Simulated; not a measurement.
Results of a calculation; reference values are marked as such.
Problem. Cm53+, configuration [Kr] 4d7 (the NIST ground configuration). Code: a radial shooting solver on a logarithmic mesh with Libxc functionals. Model: scalar-relativistic Kohn-Sham, PBE, spin-polarised, spherical densities, finite nucleus; open shells are filled with parallel spins first (spin-orbit coupling, left out, can overturn this in heavy ions); Fermi nuclear charge, rms radius 5.8153 fm. Some entries of the table are withheld. Estimate them.

orbital,occ.,eigenvalue (hartree),<1/r> (bohr^-1)
1s up,1,-4830.525,132.6
1s down,1,-4830.522,132.6
2s up,1,-1000.036,31.30
2s down,1,-999.8665,31.30
2p up,3,-836.7274,25.52
2p down,3,-836.5798,25.52
3s up,1,-328.7431,11.60
3s down,1,-328.6592,11.60
3p up,3,-283.5437,9.999
3p down,3,-283.4506,10.00
3d up,5,-247.6177,9.221
3d down,5,-247.4742,9.220
4s up,1,-148.4237,5.482
4s down,1,-148.0359,5.481
4p up,3,(1),(2)
4p down,3,(3),(4)
4d up,5,-117.9254,(5)
4d down,2,-117.5438,(6)

Solution. 
(1) 4p up eigenvalue (hartree): -132.1498
(2) 4p up <1/r> (bohr^-1): 4.876
(3) 4p down eigenvalue (hartree): -131.7710
(4) 4p down <1/r> (bohr^-1): 4.872
(5) 4d up <1/r> (bohr^-1): 4.516
(6) 4d down <1/r> (bohr^-1): 4.514

The run behind this took 0.18 s (wall time) on one thread (processor not recorded).
